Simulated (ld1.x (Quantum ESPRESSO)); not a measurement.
nobelium (No): TM semilocal pseudisation with PBEsol, scalar-relativistic reference atom.

No, norm-conserving Troullier–Martins (semilocal form), made with ld1.x (Quantum ESPRESSO) 7.5 (PBEsol, scalar-relativistic). Core [Xe] 4f14 5d10, reference 5f13 6s2 6p6 6d1 7s2 7p0. Waves: 6s (bound): rc 1.40 bohr; 6d (bound): rc 3.60 bohr; 5f (bound): rc 0.90 bohr; 6p (bound): rc 0.70 bohr. Local part: the p channel. Core correction: a·sin(br)/r model core inside 0.40 bohr.

Occupied shells without a wave of their own: 7s. They enter only through the test configuration that unscreens the potential, and ld1.x also counts them in the model core charge.

All-electron outer shells of the reference configuration (PBEsol, scalar-relativistic, ld1.x):

```json
{"shell": "5p", "level (eV)": "-308.63", "outermost node (bohr)": "0.35", "outermost maximum (bohr)": "0.59"}
{"shell": "5d", "level (eV)": "-152.62", "outermost node (bohr)": "0.36", "outermost maximum (bohr)": "0.65"}
{"shell": "6s", "level (eV)": "-68.77", "outermost node (bohr)": "0.64", "outermost maximum (bohr)": "1.09"}
{"shell": "6p", "level (eV)": "-29.29", "outermost node (bohr)": "0.73", "outermost maximum (bohr)": "1.33"}
{"shell": "5f", "level (eV)": "-11.04", "outermost node (bohr)": "0.36", "outermost maximum (bohr)": "0.78"}
{"shell": "7s", "level (eV)": "-5.10", "outermost node (bohr)": "1.43", "outermost maximum (bohr)": "2.93"}
{"shell": "6d", "level (eV)": "-1.41", "outermost node (bohr)": "0.87", "outermost maximum (bohr)": "2.12"}
{"shell": "7p", "level (eV)": "-1.07", "outermost node (bohr)": "1.89", "outermost maximum (bohr)": "4.54"}
```

Q: Does the generator finish with these settings?

A: No. ld1.x (Quantum ESPRESSO) 7.5 stopped with "run_pseudo: Errors in PS-KS equation": the pseudo-atom solver did not find the valence states with the expected number of nodes, which is the usual sign of a ghost state. The 6p radius of 0.70 bohr lies inside the outermost node of the all-electron wave at 0.73 bohr. Before that it printed "Warning: n=2, l=1 expected 0 nodes, found 7".

Cost: the run behind this lasted 1.6 s of wall time on one thread (processor not recorded).
